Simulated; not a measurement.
Consider the ligand exchange at the Hf–N bond: `C[N](C)[Hf]([OH])([N](C)C)[N](C)C` + HCl → `C[N](C)[Hf]([OH])([Cl])[N](C)C` + `CNC`.

Calculated with an electronic-structure code (gas phase, PBE0-D4/def2-TZVP geometries, no zero-point term in ΔE). CCSD(T)/CBS is the MP2 limit (def2-TZVPP, def2-QZVPP) plus CCSD(T) − MP2 in def2-TZVPP, frozen cores. This one scheme is used for every species. DFT in def2-TZVPP. B3LYP here is the variant with VWN-RPA as its local correlation; programs differ in this. HSE06 is defined as in plane-wave codes. def2 core potentials past Kr. For Hf outer-core shells are correlated without core-valence functions, which leaves a few kJ/mol of doubt a bond. One conformer a species, not always the lowest.

`C[N](C)[Hf]([OH])([N](C)C)[N](C)C`:

Z-matrix (Å, degrees):
```
Hf
O 1 1.952
N 1 2.046 2 111.2
N 1 2.049 2 111.2 3 120.3
C 1 3.146 2 126.7 3 136.9
C 1 3.026 2 92.2 3 -16.0
N 1 2.046 2 113.8 3 -119.6
C 1 2.992 2 97.5 3 -140.0
C 1 3.151 2 125.1 3 17.9
C 1 3.041 2 91.4 3 105.9
C 1 3.178 2 123.9 3 -99.7
H 2 0.951 1 160.5 3 121.7
H 5 1.101 1 123.6 2 28.5
H 5 1.093 1 79.7 2 133.1
H 5 1.101 1 124.2 2 -122.4
H 6 1.096 1 75.0 2 -39.7
H 6 1.101 1 125.9 2 -140.3
H 6 1.101 1 124.1 2 61.1
H 8 1.101 1 124.6 2 50.5
H 8 1.101 1 125.9 2 -148.5
H 8 1.098 1 73.6 2 -49.3
H 9 1.101 1 124.7 2 -126.5
H 9 1.092 1 80.1 2 128.6
H 9 1.101 1 122.8 2 23.8
H 10 1.101 1 125.1 2 -136.0
H 10 1.096 1 75.4 2 -34.8
H 10 1.101 1 124.7 2 66.2
H 11 1.092 1 81.3 2 116.5
H 11 1.101 1 122.9 2 10.7
H 11 1.101 1 124.1 2 -137.9
```

HCl:

```xyz
2

Cl    0.344    0.257    0.473
H    -0.344   -0.257   -0.473
```

`C[N](C)[Hf]([OH])([Cl])[N](C)C`:

Z-matrix (Å, degrees):
```
Hf
O 1 1.932
N 1 2.025 2 111.4
C 1 2.947 2 134.5 3 -119.8
C 1 2.949 2 97.8 3 23.3
Cl 1 2.397 2 112.5 3 120.5
C 1 3.155 2 88.3 3 -115.5
C 1 3.172 2 119.3 3 -20.1
N 1 2.016 2 108.4 3 -116.4
H 2 0.953 1 150.6 3 -18.2
H 4 1.099 1 124.2 2 -74.6
H 4 1.100 1 125.8 2 86.8
H 4 1.098 1 73.1 2 -173.9
H 5 1.100 1 125.0 2 -42.3
H 5 1.098 1 72.9 2 57.0
H 5 1.099 1 125.2 2 155.5
H 7 1.099 1 123.9 2 110.4
H 7 1.099 1 122.2 2 -101.7
H 7 1.092 1 81.7 2 4.3
H 8 1.100 1 122.9 2 -2.9
H 8 1.100 1 123.2 2 144.6
H 8 1.092 1 82.3 2 -109.0
```

`CNC`:

```xyz
10

C     1.116   -0.399    0.235
N    -0.276   -0.266    0.598
C    -1.009    0.592   -0.303
H     1.613   -1.099    0.910
H     1.614    0.570    0.342
H     1.280   -0.741   -0.801
H    -0.710   -1.179    0.631
H    -0.625    1.614   -0.226
H    -2.064    0.614   -0.022
H    -0.939    0.294   -1.364
```

```tsv
level	ΔE (kJ/mol)	difference from CCSD(T)/CBS
r2SCAN-D4	-124.4	-7.1
B3LYP-D4	-119.5	-2.2
r2SCAN0-D4	-128.4	-11.1
HSE06-D4	-123.3	-6.0
CAM-B3LYP-D4	-121.6	-4.3
ωB97M-V	-122.0	-4.7
B2PLYP	-124.9	-7.6
PBE0	-130.5	-13.2
B3LYP	-130.5	-13.2
r2SCANh	-130.0	-12.7
HSE06	-130.5	-13.2
CCSD(T)/def2-SVP	-106.8	10.5
MP2/def2-TZVPP	-113.5	3.8
CCSD/def2-TZVPP	-116.1	1.2
HF/def2-QZVPP	-149.5	-32.2
SCS-MP2/def2-QZVPP	-119.6	-2.3
CCSD(T)/CBS	-117.3	0
```

Largest T1 diagnostic among the species: 0.014.

Leaving LDA and LC-ωPBE aside and taking each functional with its dispersion term where it has one, the values, not all of them listed here, spread over 15.3 kJ/mol, from r2SCAN0-D4 to BLYP-D4. LDA lies +9.9 kJ/mol from PBE without D4. From r2SCAN to r2SCAN0 (25 % exact exchange), in def2-TZVPP and without D4, ΔE moves by −4.4 kJ/mol. At CCSD(T), def2-SVP lies +10.5 kJ/mol from the extrapolated value and def2-TZVPP +5.7 kJ/mol.

CCSD(T)/CBS has its own doubt, a few kJ/mol and more with outer-core shells, so smaller differences from it don't rank the levels.

Wall-clock times of runs on species here (2 to 30 atoms): CCSD(T)/def2-QZVPP single point, 0.95 s on 2 threads; CAM-B3LYP-D4/def2-TZVPP single point (4 runs), 0.25 to 3.2 s each on 2 to 11 threads, plus one NVIDIA H100 GPU for 2 of the runs; r2SCAN0-D4/def2-TZVPP single point (4 runs), 0.55 to 4.2 s each on 2 to 11 threads, plus one NVIDIA H100 GPU for 2 of the runs; r2SCAN-D4/def2-TZVPP single point (4 runs), 0.6 to 4.1 s each on 2 to 11 threads, plus one NVIDIA H100 GPU for 2 of the runs; MP2/def2-QZVPP single point (3 runs), 7 to 12 s each on 2 to 11 threads, plus one NVIDIA H100 GPU for 2 of the runs; PBE0-D4/def2-TZVP relaxation (4 runs), 0.65 to 81 s each on 2 to 11 threads, plus one NVIDIA H100 GPU for 2 of the runs. The processor was AMD EPYC 7R13 (where recorded). Some hosts and some GPUs were shared, and the program was a development build.
